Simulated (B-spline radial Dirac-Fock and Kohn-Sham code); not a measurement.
**Satellites and hypersatellites of the K lines of Bk**

System: the free berkelium atom in the configuration [Rn] 5f9 6d2 (an excited configuration).

The run's input, task.json:

```json
{"items": [{
  "Z": 97,
  "q": 0,
  "cfg": [[1, 0, 2], [2, 0, 2], [2, 1, 6], [3, 0, 2], [3, 1, 6], [3, 2, 10], [4, 0, 2], [4, 1, 6], [4, 2, 10], [4, 3, 14], [5, 0, 2], [5, 1, 6], [5, 2, 10], [5, 3, 9], [6, 0, 2], [6, 1, 6], [6, 2, 2]],
  "A": 247,
  "rrms": 5.8153,
  "do": ["binding", "quiet", "double"]
}]}
```

Run with: `python xray_run.py task.json out`

These are calculated numbers from a radial B-spline solver; the model is Dirac-Fock (average of configuration) total-energy differences with a finite nucleus, the Breit interaction including its frequency dependence, and self-energy and vacuum-polarisation corrections. Each two-hole energy is an average over J within one jj subconfiguration, not an observable level; in light atoms, where LS coupling holds, the j-resolved values are not observed lines, and for a K spectator the Kα1 hypersatellite is nearly forbidden. Correlation and solid-state effects are left out.

Lines without a spectator: Kα2 (K-L2) 107179.1 eV, Kα1 (K-L3) 112115.2 eV, Kβ3 (K-M2) 125402.1 eV, Kβ1 (K-M3) 126564.6 eV. Shifts in eV with one spectator hole (a dash: not computed, or left out as unreliable):

```csv
spectator hole,Kα2,Kα1,Kβ3,Kβ1
K (1s),+1545.6,+1766.4,+2034.1,+2087.5
L2 (2p1/2),+225.7,+336.0,–,+562.2
L3 (2p3/2),+115.3,+147.0,+327.0,–
M2 (3p1/2),–,+59.3,+96.9,+116.7
M3 (3p3/2),+20.30,–,+63.3,+67.7
M4 (3d3/2),+5.55,+3.80,–,–
M5 (3d5/2),-0.98,+5.34,–,–
```
